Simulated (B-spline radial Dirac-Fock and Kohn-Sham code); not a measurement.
**Ionisation of each subshell: Bk⁷⁴⁺**

System: Bk⁷⁴⁺, configuration [Ar] 3d5; nuclear rms radius 5.8153 fm (A = 247).

Level of theory: multi-electron Dirac-Fock with separately optimised hole states, Breit and Lamb-shift corrections added in first order; a radial finite-basis atomic code. Correlation and solid-state effects are left out. Energies are counted from the vacuum level.

All terms are in eV, carry their sign (relaxation lowers the binding energy) and add up to the binding energy; ⟨r⟩ is the mean radius of the orbital in the initial state.

```tsv
subshell	−ε (Koopmans)	relaxation	Breit	QED	binding energy	⟨r⟩ (bohr)
K (1s)	138474.3	-51.99	-577.30	-310.50	137534.5	0.013
L1 (2s)	31214.4	-15.31	-74.56	-54.03	31070.5	0.052
L2 (2p1/2)	30369.5	-19.84	-121.42	-6.07	30222.2	0.042
L3 (2p3/2)	25313.7	-14.73	-61.21	-7.76	25230.0	0.052
M1 (3s)	11820.6	-2.22	-17.75	-13.86	11786.7	0.131
M2 (3p1/2)	11462.1	-2.86	-28.71	-2.18	11428.3	0.122
M3 (3p3/2)	10162.7	-1.98	-14.26	-2.55	10143.9	0.139
M4,5 (3d)	9546.0	-2.73	-9.65	0.20	9533.8	0.123
```

For the deepest level, K (1s), the Breit terms make up -0.420 % of the binding energy, QED -0.226 % and orbital relaxation -0.038 %.

Going to the tabulated ground configuration of the next ion removes an electron from M4,5 (3d), computed at 9533.8 eV. NIST lists 9420 ± 90 eV as the ionisation energy of this species (theoretical), -113.82 eV from the computed value. Where a p, d or f shell is open in either ion the computed value averages over both j values and all terms, while the table refers to the lowest levels; that difference holds spin-orbit splitting (largest in heavy or highly charged ions), term energies where several electrons share open shells, and correlation, and it can reach 10 % or more.
